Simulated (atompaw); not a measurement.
## magnesium PAW (atompaw): all-electron and pseudo phase curves

```json
{
 "Element": "magnesium",
 "Generator": "atompaw 4.2.0.5",
 "Type": "PAW",
 "Functional": "PBE",
 "Relativity": "scalar-relativistic",
 "Frozen core": "[Ne]",
 "Valence charge": "2",
 "Reference configuration": "3s2 3p0",
 "Partial waves": "3s (bound): rc 2.40 bohr; 3s channel at 3.5 Ry: rc 2.40 bohr; 3p (bound, empty): rc 2.55 bohr; 3p channel at 2.45 Ry: rc 2.55 bohr",
 "Local potential": "troulliermartins scheme with l = 2 at 0 Ry, radius 1.85 bohr",
 "Core correction": "smooth core density matched at 1.45 bohr",
 "Augmentation charge": "besselshape compensation charge, radius 1.85 bohr; PAW radius 2.55 bohr; waves and projectors: custom rrkj gramschmidtortho"
}
```

The phase is arctan(r·u′/u) with u = r·R(r), unwrapped; energies in Ry, scanned from -2 to 5 Ry. A pole is an energy at which the radial function vanishes at the test radius. The pseudo phase is shifted by a multiple of π to meet the all-electron one at the reference energy, and phase errors are pseudo minus all-electron; the curves can meet again beyond the range given. Levels narrower than the energy grid can be missing from the lists of poles.

| channel | radius (bohr) | reference energy (Ry) | poles, all-electron | poles, pseudo | unbroken range about the reference energy with phases within 0.05 rad | phase error 1 Ry above the reference energy (rad) |
| --- | --- | --- | --- | --- | --- | --- |
| s | 2.56 | -0.35 | 1.54 | 1.53 | below 4.6 | -0.001 |
| p | 2.56 | -0.10 | 2.28 | 2.28 | below 4.5 | -0.001 |

Phases in the p channel:

```csv
E (Ry),all-electron,pseudo
-2.00,1.275,1.273
-1.52,1.225,1.224
-1.04,1.145,1.144
-0.56,0.991,0.991
-0.08,0.604,0.604
0.40,-0.402,-0.403
0.88,-1.124,-1.126
1.36,-1.379,-1.379
1.84,-1.500,-1.500
2.32,-1.576,-1.576
2.80,-1.637,-1.637
3.28,-1.695,-1.696
3.76,-1.764,-1.770
4.24,-1.865,-1.887
4.72,-2.062,-2.172
```

Timing: the atompaw run behind this took 2.6 s on one thread (processor not recorded).
